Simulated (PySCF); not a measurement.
C2H6BFN2, SMILES NB(N)C(F)=C. Atoms are numbered in the order given.

```xyz
12

C      1.8857     0.6189    -0.0460
C      0.7885    -0.1252     0.1354
F      0.9548    -1.3761     0.6542
B     -0.7275     0.2221    -0.1668
N     -1.6682    -0.7897     0.1265
N     -1.0779     1.4853    -0.7007
H      1.8035     1.6260    -0.4597
H      2.8801     0.2426     0.2109
H     -1.3658    -1.6767     0.5072
H     -2.6664    -0.7122    -0.0130
H     -2.0286     1.7579    -0.9122
H     -0.4008     2.2063    -0.9044
```

Geometry: r2SCAN-D4/def2-SVP. The structure was generated by enumeration, and PubChem lists no compound with its InChIKey, so it may never have been made. The values are those of a single conformer.

The numbers are results of PBE0/def2-TZVP (PySCF), not measurements.

Atomic charges (e):

| atom | IAO | Löwdin | Mulliken | meta-Löwdin |
|---|---|---|---|---|
| C1 | -0.36 | -0.19 | -0.30 | -0.31 |
| C2 | 0.18 | -0.22 | 0.15 | 0.20 |
| F3 | -0.29 | 0.16 | -0.22 | -0.29 |
| B4 | 0.27 | -0.80 | 0.25 | 0.16 |
| N5 | -0.60 | 0.04 | -0.54 | -0.49 |
| N6 | -0.61 | 0.03 | -0.54 | -0.50 |
| H7 | 0.15 | 0.13 | 0.12 | 0.13 |
| H8 | 0.17 | 0.13 | 0.14 | 0.14 |
| H9 | 0.29 | 0.19 | 0.26 | 0.25 |
| H10 | 0.27 | 0.17 | 0.23 | 0.24 |
| H11 | 0.27 | 0.18 | 0.23 | 0.24 |
| H12 | 0.27 | 0.18 | 0.24 | 0.24 |

Computed Mayer and Wiberg (Löwdin basis) orders of the bonds:
```tsv
bond	Mayer	Wiberg
C1–C2	1.86	2.07
C2–F3	0.97	1.62
C2–B4	1.01	1.06
B4–N5	1.29	1.77
B4–N6	1.26	1.75
C1–H7	0.95	0.88
C1–H8	0.94	0.88
N5–H9	0.90	0.89
N5–H10	0.92	0.91
N6–H11	0.92	0.91
N6–H12	0.92	0.90
```
